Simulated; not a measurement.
Cf+, configuration [Rn] 5f10 6d1 (not the ground configuration). Calculated with a radial shooting solver on a logarithmic mesh with Libxc functionals: non-relativistic Kohn-Sham, PBE, spin-polarised, spherical densities, point nucleus; open shells are filled with parallel spins first (spin-orbit coupling, left out, can overturn this in heavy ions); relativity is left out, which matters for an element this heavy.

X-ray form factor f0, the Fourier transform of the density (f0(0) = 97):

sin(theta)/lambda (1/angstrom)  f0 (electrons)
0.05                                    95.796
0.1                                     92.573
0.15                                    88.126
0.2                                     83.168
0.25                                    78.196
0.3                                     73.497
0.4                                     65.280
0.5                                     58.495
0.6                                     52.777
0.8                                     43.766
1                                       37.252
1.25                                    31.144
1.5                                     26.084
2                                       18.407

Time and hardware: the calculation behind this took 0.21 s on one thread (processor not recorded).
